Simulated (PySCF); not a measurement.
C2H12GeOSi2.
Structure used (PBE0-D3(BJ)/def2-SVP), in Å, numbered top down from 1:
```
atom  x, y, z in Å
C1     0.1207    1.9585   -0.1123
Si2    0.5363    0.3273   -0.9722
Ge3    2.4482   -0.6563    0.0610
C4    -0.9254   -0.8629   -0.8965
Si5   -1.7096   -1.0725    0.7944
O6    -2.4979    0.3157    1.2807
H7     0.8782    2.7233   -0.3415
H8     0.1008    1.8408    0.9834
H9    -0.8582    2.3382   -0.4465
H10    0.8869    0.6128   -2.4013
H11    3.7208    0.1684   -0.2203
H12    2.2781   -0.7421    1.5917
H13    2.6870   -2.0863   -0.4657
H14   -0.5963   -1.8537   -1.2572
H15   -1.7089   -0.5126   -1.5917
H16   -2.7603   -2.1270    0.7605
H17   -0.6465   -1.4618    1.7780
H18   -1.9556    1.0852    1.4721
```

The calculation used PBE0-D3(BJ)/def2-SVP geometry optimisation, gas phase (PySCF 2.14.0).

Masses are those of the commonest isotopes; rigid-rotor values at the optimised geometry. The values belong to one conformer with, in the numbering `[CH3:1][Si@@H:2]([GeH3:3])[CH2:4][SiH2:5][OH:6]`, C1–Si2–C4–Si5 -49°, Si2–C4–Si5–O6 69°, C4–Si5–O6–H -68°.

(1) Give the principal moments of inertia and the rotational constants in cm⁻¹.

(2) What kind of rotor is it?

(3) Is it planar, by Δ = Ic − Ia − Ib?

(4) Give the other two planar moments, Paa and Pbb, and the rms extents of the mass along the axes.

(5) List the rotational levels J(Ka,Kc) to J = 2 (K).

(6) Predict some low-J microwave lines.

Answers

(1) Ia = 226.02, Ib = 722.51, Ic = 799.89 u·Å²; 505379 MHz·u·Å²/I gives 2236, 699.5 and 631.8 MHz, that is A = 0.07458, B = 0.02333, C = 0.02107 cm⁻¹.

(2) A near-prolate asymmetric top. Ray's parameter κ = (2B − A − C)/(A − C) = -0.916; −1 is the prolate and +1 the oblate limit.

(3) Not planar: Δ = Ic − Ia − Ib = -148.64 u·Å². For a rigid frame Δ = −2 Σ m c², so Σ m c² = 74.32 u·Å² lies off the ab plane: 20.84 from hydrogen and 53.48 from heavier atoms. The atom farthest from that plane is 1.97 Å away.

(4) Paa = Σ m a² = (Ib + Ic − Ia)/2 = 648.19 and Pbb = Σ m b² = (Ia + Ic − Ib)/2 = 151.70 u·Å². With the mass M = 181.96 u, the rms extents √(P/M) along a, b and c are 1.89, 0.91, 0.64 Å.

(5) Above 0(0,0), as E/k:
J = 1: 1(0,1) 0.064, 1(1,1) 0.138, 1(1,0) 0.141
J = 2: 2(0,2) 0.192, 2(1,2) 0.262, 2(1,1) 0.272, 2(2,1) 0.493, 2(2,0) 0.493

(6) The dipole components are |μa| = 0.47 D, |μb| = 1.18 D, |μc| = 0.08 D. The squared components, which scale the intensities, stand as 0.16 : 1.00 : 0.00 (a : b : c). Some lines, for components of 0.1 D or more:

| type | branch | J(Ka,Kc) | MHz | lower level (cm⁻¹) |
| --- | --- | --- | --- | --- |
| b | R | 2(0,2) ← 1(1,1) | 1124 | 0.096 |
| a | R | 1(0,1) ← 0(0,0) | 1331 | 0.000 |
| b | Q | 2(1,1) ← 2(0,2) | 1674 | 0.133 |
| b | Q | 3(1,2) ← 3(0,3) | 1783 | 0.266 |
| b | R | 3(0,3) ← 2(1,2) | 2514 | 0.182 |
| b | R | 1(1,1) ← 0(0,0) | 2868 | 0.000 |
| a | R | 3(1,3) ← 2(1,2) | 3891 | 0.182 |
| b | R | 2(1,2) ← 1(0,1) | 4131 | 0.044 |
| b | Q | 2(2,0) ← 2(1,1) | 4612 | 0.189 |
| b | Q | 2(2,1) ← 2(1,2) | 4812 | 0.182 |
| b | R | 3(1,3) ← 2(0,2) | 5362 | 0.133 |
| b | R | 2(2,0) ← 1(1,1) | 7410 | 0.096 |
| b | R | 3(2,2) ← 2(1,1) | 8603 | 0.189 |
| b | R | 3(2,1) ← 2(1,2) | 8817 | 0.182 |

Stationary, but not proved a minimum. Zero-point vibration and centrifugal distortion are left out. A rigid rotor knows nothing of internal rotation, which can split or shift real lines.

Time: 5.3 min of wall time; peak memory 0.73 GiB. Hardware: one thread, Arm Neoverse V1 (aarch64), shared host with 32 logical CPUs at a one-minute load of 20. These figures are those of the optimisation.
